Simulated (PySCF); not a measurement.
# CHOS, SMILES `O=C[S+]` (charge 1, multiplicity 3)

The numbers are results of PySCF with B3LYP-D3(BJ)/def2-TZVP, not measurements.

```json
{
 "highest_occupied_spin_orbital": "-15.32 eV",
 "total_energy": "-511.7715 Ha",
 "cost": "around 30 core-seconds (rough)"
}
```

```xyz
4

O     -0.6948    -0.8240     0.2161
C     -0.2072     0.1181    -0.3119
S      1.5176    -0.4057    -0.7534
H     -0.6157     1.1115    -0.5289
```
Charge +1, spin multiplicity 3.
